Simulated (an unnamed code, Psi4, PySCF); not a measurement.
C2H2N3 (SMILES C1=NC=N[N]1), doublet, geometry from GFN2-xTB. Base run: MP2/6-31G** in PySCF.

Here is a job for PySCF.
```python
from pyscf import gto, scf, mp

mol = gto.Mole()
mol.atom = '''
    C     1.06191601    0.26909274   -0.16182767
    N     0.07385448    1.12622018    0.12001788
    C    -1.02040177    0.36396522    0.22929074
    N    -0.69854780   -0.89508532    0.02134015
    N     0.57734117   -0.95321610   -0.21830804
    H     2.08494429    0.53499496   -0.31693930
    H    -2.00256471    0.72122596    0.45081097
'''
mol.basis = '6-31g**'
mol.spin = 1
mol.verbose = 3
mol.build()

mf = scf.UHF(mol)
mf.kernel()

pt = mp.MP2(mf)
pt.kernel()
print('E(MP2) = %.10f' % pt.e_tot)
```

The same geometry, method and basis name were run in the unnamed code and Psi4 and PySCF, at each program's defaults and at the settings that a row names. The base is PySCF at its defaults. Differences at the defaults can come from grids, fitting, cores and function types together. The rows with settings made alike still differ; the cause (another SCF solution, basis table, core potential or functional code) wasn't traced.

```tsv
code and settings	ΔE vs base (mEh)	basis functions	E (Eh)	SCF cycles	outcome
PySCF, defaults (exact integrals, spherical functions, all electrons correlated)	0.000	80	-240.85699	13	converged
Psi4, defaults (density fitting with its default set, Cartesian functions, all electrons correlated)	-28.765	85	-240.88575	18	converged
unnamed code, defaults (factorised integrals, Cartesian functions, frozen core)	12.727	85	-240.84426	-	another SCF solution
PySCF, frozen core	12.015	80	-240.84497	13	converged
Psi4, exact integrals, spherical functions, frozen core	1.809	80	-240.85518	18	converged
unnamed code, high accuracy, frozen core, Cartesian functions as the basis file defines them	12.721	85	-240.84427	-	another SCF solution
```

A guess, shift, damping, solver or small numerical setting can't move a converged solution much, so rows marked as another SCF solution ended in a different state.

Open shells are given as the SCF converged; they aren't shown to be the lowest states, and a large step between rows can be another state.
